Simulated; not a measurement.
A set of 12 reactions (redistribution), with CCSD(T)/CBS values in kJ/mol:

```csv
reaction,ΔE
`[ZnH][O][GeH3]` + `O=C(S)N[SiH3]` → `O=C(S)[NH][GeH3]` + `[SiH3][O][ZnH]`,-51.1
`C[SiH2]C[SiH2]F` + `O[SiH](O)S[SiH2]Cl` → `C[SiH2]C[SiH2]O` + `O[SiH](F)S[SiH2]Cl`,7.0
`OB[Si](F)([SiH3])Cl` + `F[SiH](F)[AlH2]` → `OB[SiH](F)[AlH2]` + `F[Si](F)([SiH3])Cl`,-6.5
`[SiH3]CC[SiH2]Cl` + `F[SiH2]P` → `P[SiH2]Cl` + `F[SiH2]CC[SiH3]`,-0.1
`[OH][Mg][SH]` + `[OH][Al]([OH])[Br]` → `[OH][Mg][Br]` + `[OH][Al]([OH])[SH]`,-24.1
`CO[SiH2]CN` + `[SiH3][O][GeH2][SiH3]` → `CO[SiH2]O[SiH3]` + `N[CH2][GeH2][SiH3]`,-86.1
`CO[SiH]([SiH3])Cl` + `O[SiH]1C=N1` → `CO[SiH2][SiH3]` + `O[SiH]1N=C1Cl`,143.7
`C[SiH](F)Br` + `N[SiH2]S[SiH](N)F` → `N[SiH2][SiH](F)Br` + `CS[SiH](N)F`,153.9
`C=NB(C)[SiH3]` + `FC1=C[SiH2]O1` → `[SiH3]C1=C[SiH2]O1` + `C=NB(C)F`,-180.6
`[GeH3][SbH2]` + `O[SiH](O)C#C[SiH3]` → `O[SiH](O)C#[C][GeH3]` + `[SiH3][SbH2]`,31.8
`[ZnH][O][GeH3]` + `O[SiH](O)CCl` → `Cl[CH2][ZnH]` + `O[SiH](O)[O][GeH3]`,-52.4
`[OH][Ti]([OH])([F])[Cl]` + `ClC[SiH2][SnH3]` → `[OH][Ti]([OH])([Cl])[Cl]` + `FC[SiH2][SnH3]`,54.4
```

Program: an electronic-structure code. Geometries: PBE0-D4/def2-TZVP. ΔE: electronic, gas phase. CCSD(T)/CBS is the MP2 limit (def2-TZVPP, def2-QZVPP) plus CCSD(T) − MP2 in def2-TZVPP, frozen cores. This one scheme is used for every species. DFT in def2-TZVPP. B3LYP here is the variant with VWN-RPA as its local correlation; programs differ in this. Elements past krypton have def2 core potentials. For Br, Ge, Mg, Sb, Sn, Ti outer-core shells are correlated without core-valence functions, which leaves a few kJ/mol of doubt a bond. Scalar relativity is left out up to krypton. One conformer a species, not always the lowest.

Problem. Give the mean, mean absolute and largest difference (level minus CCSD(T)/CBS, kJ/mol) for: PBE-D4, PBE0-D4, B3LYP-D4, ωB97X-V, ωB97M-V, PBE, r2SCAN, B3LYP, CCSD/def2-TZVPP, CCSD(T)/def2-TZVPP, MP2/def2-QZVPP, SCS-MP2/def2-QZVPP, HF/CBS(def2), MP2/CBS(def2). (Best estimate.)

Solution. The program gave:
```
             level  mean  mean absolute  largest
            PBE-D4   2.1            8.1     37.4
           PBE0-D4   1.2            4.9     26.9
          B3LYP-D4   0.0            4.0     10.4
           ωB97X-V   1.1            3.1     12.3
           ωB97M-V   1.3            2.5      6.8
               PBE   1.4            9.0     37.5
            r2SCAN   1.1            4.8     24.0
             B3LYP  -1.0            5.3    -13.0
   CCSD/def2-TZVPP  -0.6            1.2     -2.9
CCSD(T)/def2-TZVPP  -0.3            1.6     -5.1
    MP2/def2-QZVPP   0.7            2.2     11.2
SCS-MP2/def2-QZVPP   0.0            1.8     -8.8
      HF/CBS(def2)  -2.7            5.8    -17.3
     MP2/CBS(def2)   0.7            2.4     10.8
```

The largest T1 diagnostic in the set is 0.024, for `[OH][Ti]([OH])([Cl])[Cl]` (customary mark 0.02).

CCSD(T)/CBS is a level of theory with its own doubt, and the functionals carry their triple-zeta basis error, so these figures describe this set and don't rank the functionals.

Wall-clock times of runs on species here (4 to 15 atoms): PBE-D4/def2-TZVPP single point (47 runs), 1.1 to 9.5 s each on 2 to 4 threads, plus one NVIDIA H100 GPU for 6 of the runs; B3LYP-D4/def2-TZVPP single point (47 runs), 1.4 to 22 s each on 2 to 4 threads, plus one NVIDIA H100 GPU for 6 of the runs; wB97X-V/def2-TZVPP single point (47 runs), 2.3 to 27 s each on 2 to 4 threads, plus one NVIDIA H100 GPU for 6 of the runs; wB97M-V/def2-TZVPP single point (47 runs), 2.6 to 39 s each on 2 to 4 threads, plus one NVIDIA H100 GPU for 6 of the runs; PBE0-D4/def2-TZVP relaxation (47 runs), 14 s to 4.6 min each on 2 to 4 threads, plus one NVIDIA H100 GPU for 8 of the runs; PBE0-D4/def2-TZVP vibrational analysis (29 runs), 24 s to 4.1 min each on 2 to 4 threads, plus one NVIDIA H100 GPU for 2 of the runs. They ran on various AMD EPYC, Arm Neoverse and Intel Xeon processors (where recorded). Some hosts and some GPUs were shared with other jobs. The program was a development build.
